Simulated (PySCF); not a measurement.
CH₅F₂InS, neutral, multiplicity 1. Atoms are numbered in the order given.

```xyz
10

In     0.1020     0.4765     0.0000
F      1.1241    -0.2004    -1.5708
F      1.1241    -0.2004     1.5708
C     -1.3025     2.1002     0.0000
H     -1.9253     2.0298     0.9013
H     -1.9253     2.0298    -0.9013
H     -0.7475     3.0481     0.0000
S     -0.8166    -2.1974     0.0000
H      0.1230    -2.1470    -0.9825
H      0.1230    -2.1470     0.9825
```

Geometry optimised at B3LYP-D3(BJ)/def2-SVP. The structure was generated by enumeration; whether it is a known compound was not checked. The def2 effective core potentials stand for the cores of In; spin–orbit coupling is left out.

Computed with B3LYP-D3(BJ)/def2-SVP in PySCF.

Frequencies are harmonic and unscaled.

Computed normal modes with their intensities:
```tsv
mode	ν (cm⁻¹)	IR (km/mol)	Raman (Å⁴/amu)	depolarisation	moving atoms (share of kinetic energy)
1	34	0.0	0.0	–	H 99 %
2	63	0.0	1.3	0.75	F 47 %, S 18 %, In 13 %, H 12 %, C 10 %
3	74	2.0	4.0	0.67	C 40 %, S 25 %, H 19 %, In 9 %
4	106	4.5	1.9	0.75	F 47 %, C 28 %, H 15 %
5	150	55.2	0.1	0.40	F 48 %, In 32 %, S 16 %
6	154	57.2	1.0	0.70	F 80 %, In 14 %
7	171	3.0	0.9	0.19	S 66 %, F 23 %
8	292	22.5	0.5	0.75	H 95 %
9	461	7.8	5.4	0.75	H 85 %, F 13 %
10	469	107.1	12.6	0.67	H 90 %
11	497	1.0	42.8	0.14	C 64 %, F 16 %, H 15 %
12	577	55.0	4.4	0.75	F 74 %, In 16 %, H 10 %
13	580	44.0	2.4	0.09	F 71 %, In 17 %
14	740	54.9	1.5	0.56	H 85 %, C 15 %
15	752	37.6	1.0	0.75	H 85 %, C 15 %
16	1185	2.3	17.2	0.17	H 83 %, C 17 %
17	1210	0.8	12.8	0.73	H 97 %
18	1433	2.4	9.9	0.75	H 95 %
19	1434	1.1	7.7	0.73	H 95 %
20	2609	30.1	90.6	0.03	H 97 %
21	2622	30.8	47.6	0.75	H 97 %
22	3058	3.4	144.1	0.00	H 98 %
23	3172	0.3	108.1	0.74	H 90 %, C 10 %
24	3178	0.6	84.2	0.75	H 90 %, C 10 %
```
